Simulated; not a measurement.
Reactions of `NC1=C[Te]1`.

Program: an electronic-structure code. Geometries: PBE0-D4/def2-TZVP. ΔE: electronic, gas phase. CCSD(T)/CBS adds triple-zeta CCSD(T) − MP2 to the extrapolated MP2 energy (def2 sets, frozen cores). This one scheme is used for every species, atoms too. Functionals use def2-TZVPP. Open shells (•) are unrestricted, without spin–orbit coupling. Spin–orbit coupling would lower the free atoms: a little for C; strongly for Te. def2 core potentials past Kr. For Te outer-core shells are correlated without core-valence functions, so the limit isn't a true one: a few kJ/mol of doubt a bond, and 10 to 20 or more in all where bonds break to atoms. One conformer a species, not always the lowest.

```json
{"reaction": "`NC1=C[Te]1` → 2 C• + 3 H• + N• + Te•", "CCSD(T)/CBS(def2) (kJ/mol)": "2514"}
{"reaction": "`NC1=C[Te]1` + H₂ → `C1=C[Te]1` + NH₃", "CCSD(T)/CBS(def2) (kJ/mol)": "?"}
{"reaction": "`NC1=C[Te]1` + `C[SiH3]` → `[SiH3]CC1=C[Te]1` + NH₃", "CCSD(T)/CBS(def2) (kJ/mol)": "-29"}
{"reaction": "`NC1=C[Te]1` → `NC#C[TeH]`", "CCSD(T)/CBS(def2) (kJ/mol)": "2"}
```

Fill in the missing values. (An estimate is asked.)

Computed: `NC1=C[Te]1` + H₂ → `C1=C[Te]1` + NH₃: -60.6 kJ/mol.

Largest T1 diagnostic: 0.013, for `NC#C[TeH]`.

Wall-clock times of runs on species here (2 to 11 atoms): PBE0-D4/def2-TZVPP single point (7 runs), 0.05 to 7.5 s each; PBE0-D4/def2-TZVP vibrational analysis (6 runs), 0.15 s to 1.9 min each. They ran on 2 to 4 threads of various AMD EPYC, Arm Neoverse and Intel Xeon processors (where recorded). Some hosts were shared, so the times are rough. The program was a development build.
